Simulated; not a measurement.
Reaction (ligand exchange at the Sn–C bond): `C[CH](O)[SnH3]` + `C=N` → `C=[N][SnH3]` + `CCO`

Gas-phase electronic energies from the program, PBE0-D4/def2-TZVP geometries. CBS: MP2 limit from def2 TZ/QZ plus the TZ coupled-cluster correction, frozen cores. This one scheme is used for every species. Functionals use def2-TZVPP. def2 core potentials past Kr. For Sn outer-core shells are correlated without core-valence functions, which leaves a few kJ/mol of doubt a bond. One conformer a species, not always the lowest.

`C[CH](O)[SnH3]`:

```xyz
12

C     0.273   -0.240   -1.409
C     0.476    0.392   -0.049
O     1.629   -0.109    0.608
Sn   -1.166   -0.006    1.311
H    -0.618    0.159   -1.902
H     1.128   -0.032   -2.066
H     0.168   -1.325   -1.333
H     0.544    1.483   -0.160
H     2.390    0.019    0.030
H    -1.351   -1.696    1.475
H    -2.607    0.652    0.660
H    -0.864    0.702    2.833
```

`C=N`:

Z-matrix (Å, degrees):
```
C
N 1 1.261
H 1 1.096 2 124.9
H 1 1.092 2 118.8 3 -180.0
H 2 1.021 1 111.0 3 -0.0
```

`C=[N][SnH3]`:

```xyz
8

C     0.889    1.344   -0.207
N    -0.318    1.002   -0.115
Sn   -0.777   -0.984    0.156
H     1.142    2.404   -0.352
H     1.758    0.666   -0.154
H    -1.636   -1.102    1.622
H     0.689   -1.873    0.211
H    -1.748   -1.457   -1.161
```

`CCO`:

Cartesian coordinates in Å:
```
C 0.684 0.542 -0.270
C -0.642 -0.171 -0.115
O -0.529 -1.397 0.578
H 0.566 1.460 -0.852
H 1.408 -0.099 -0.776
H 1.097 0.820 0.705
H -1.051 -0.426 -1.095
H -1.372 0.489 0.377
H -0.160 -1.218 1.447
```

Q: Is it downhill or uphill in electronic energy at CCSD(T)/CBS, and by how much? (Estimate.)

A: the program gave: Downhill: ΔE = -0.26 eV.

Q: What do these levels give: r2SCAN-D4, ωB97M-V, B2PLYP, PBE, r2SCAN, SCS-MP2/def2-TZVPP, CCSD/def2-TZVPP, CCSD(T)/def2-TZVPP, HF/def2-QZVPP, SCS-MP2/def2-QZVPP, HF/CBS(def2), CCSD/CBS(def2)? (Estimate.)

A: the program gave: r2SCAN-D4 -0.30, ωB97M-V -0.26, B2PLYP -0.33, PBE -0.29, r2SCAN -0.31, SCS-MP2/def2-TZVPP -0.30, CCSD/def2-TZVPP -0.26, CCSD(T)/def2-TZVPP -0.26, HF/def2-QZVPP -0.43, SCS-MP2/def2-QZVPP -0.31, HF/CBS(def2) -0.43, CCSD/CBS(def2) -0.26 eV.

Largest T1 diagnostic among the species: 0.014.

The D4 term adds +0.04 eV with B3LYP and +0.02 eV with PBE0; it sums over pairs of atoms, weighted by their polarisabilities, and B3LYP, whose exchange is more repulsive, gets the larger term. In def2-TZVPP, CCSD(T) changes the Hartree–Fock value by +0.16 eV (the triples alone add +0.01 eV) and MP2 changes it by +0.15 eV.

B3LYP here is the variant with VWN-RPA as its local correlation; programs differ in this.

Wall-clock times of runs on species here (5 to 12 atoms): PBE0-D4/def2-TZVPP single point (4 runs), 0.8 to 2.9 s each on 2 to 4 threads; B97M-V/def2-TZVPP single point (3 runs), 3.2 to 11 s each on 2 threads; wB97M-V/def2-TZVPP single point (4 runs), 3.5 to 13 s each on 2 to 4 threads; MP2/def2-QZVPP single point (3 runs), 15 to 19 s each on 2 to 4 threads; CCSD(T)/def2-QZVPP single point, 21 s on 2 threads; PBE0-D4/def2-TZVP vibrational analysis (3 runs), 11 s to 1.8 min each on 2 threads. They ran on Arm Neoverse V1 or Arm Neoverse V2 (where recorded). Some hosts were shared with other jobs. The program was a development build.
